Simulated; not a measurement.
A set of 12 reactions (substitution), with CCSD(T)/CBS values in kJ/mol:

```tsv
reaction	ΔE
`C/C([SiH3])=C\N` + `[CH3][Zr]([OH])([I])[I]` → `C[O][Zr]([CH3])([I])[I]` + `N/C=C/[SiH3]`	42.4
`F[CH]([SiH3])[AlH][SiH3]` + NH₃ → `NC(F)[SiH3]` + `[AlH2][SiH3]`	31.7
`O=C[CH2][ZnH]` + H₂S → `O=CCS` + `[ZnH2]`	63.2
`C=C(F)C(C)O` + HBr → `C=C(F)Br` + `CCO`	50.9
`BCBO` + H–F → `OBCF` + BH₃	130.4
`CCBN[SiH3]` + NH₃ → `CCN` + `BN[SiH3]`	71.7
`CBBC` + `N=C[SiH3]` → `C/N=C\[SiH3]` + `BBC`	64.6
`C[CH2][Ge][Cl]` + `OB(O)O` → `CCOB(O)O` + `[Cl][GeH]`	82.2
`CCCCCl` + `CBS` → `CBSCC` + `CCCl`	6.1
`C[SiH](N)[CH2][AlH2]` + CH₃OH → `CO[CH2][AlH2]` + `C[SiH2]N`	118.8
`CCB(S)O[SiH3]` + `OBCCl` → `COBCCl` + `CB(S)O[SiH3]`	55.7
`[CH3][SbH][CH3]` + `[OH][SnH2][Br]` → `C[O][SnH2][Br]` + `[CH3][SbH2]`	80.6
```

Gas-phase electronic energies from the program, PBE0-D4/def2-TZVP geometries. CBS: MP2 limit from def2 TZ/QZ plus the TZ coupled-cluster correction, frozen cores. This one scheme is used for every species. Double bonds are as drawn, so ΔE can hold a change between cis and trans. DFT in def2-TZVPP. B3LYP here is the variant with VWN-RPA as its local correlation; programs differ in this. def2 core potentials past Kr. For Br, Ge, I, Sb, Sn, Zr outer-core shells are correlated without core-valence functions, which leaves a few kJ/mol of doubt a bond. Scalar relativity is left out up to krypton. One conformer a species, not always the lowest.

Problem. Give the mean, mean absolute and largest difference (level minus CCSD(T)/CBS, kJ/mol) for: r2SCAN-D4, PBE0-D4, B3LYP-D4, B2PLYP, PBE, r2SCAN, PBE0, B3LYP, HF/def2-TZVPP, SCS-MP2/def2-TZVPP, CCSD(T)/def2-TZVPP, MP2/def2-QZVPP, MP2/CBS(def2), CCSD/CBS(def2). (Estimate.)

Solution. Computed: 
| level | mean | mean absolute | largest |
| --- | --- | --- | --- |
| r2SCAN-D4 | -3.2 | 3.3 | -6.6 |
| PBE0-D4 | -2.9 | 2.9 | -7.1 |
| B3LYP-D4 | -7.4 | 7.4 | -15.6 |
| B2PLYP | -6.7 | 6.7 | -13.0 |
| PBE | -6.8 | 6.8 | -15.3 |
| r2SCAN | -3.9 | 3.9 | -6.5 |
| PBE0 | -4.8 | 4.8 | -8.1 |
| B3LYP | -10.7 | 10.7 | -20.9 |
| HF/def2-TZVPP | -14.8 | 15.6 | -39.7 |
| SCS-MP2/def2-TZVPP | -3.9 | 4.1 | -8.5 |
| CCSD(T)/def2-TZVPP | -2.7 | 3.3 | -5.5 |
| MP2/def2-QZVPP | 3.6 | 4.3 | 9.6 |
| MP2/CBS(def2) | 4.7 | 5.6 | 11.8 |
| CCSD/CBS(def2) | -0.9 | 1.6 | -4.1 |

The largest T1 diagnostic in the set is 0.016, for `[ZnH2]` (customary mark 0.02).

CCSD(T)/CBS is a level of theory with its own doubt, and the functionals carry their triple-zeta basis error, so these figures describe this set and don't rank the functionals.

Wall times of runs on species here (2 to 15 atoms): PBE0-D4/def2-TZVPP single point (47 runs), 0.15 to 13 s each on 2 to 4 threads, plus one NVIDIA H100 GPU for 4 of the runs; r2SCAN-D4/def2-TZVPP single point (47 runs), 0.45 to 16 s each on 2 to 4 threads, plus one NVIDIA H100 GPU for 4 of the runs; PBE0-D4/def2-TZVP relaxation (47 runs), 0.6 s to 4.6 min each on 2 to 4 threads, plus one NVIDIA H100 GPU for 4 of the runs; PBE0-D4/def2-TZVP vibrational analysis (35 runs), 1.2 s to 5 min each on 2 to 4 threads, plus one NVIDIA H100 GPU for one of the runs. They ran on various AMD EPYC, Arm Neoverse and Intel Xeon processors (where recorded). Some hosts and some GPUs were shared, so the times are rough. The program was a development build.
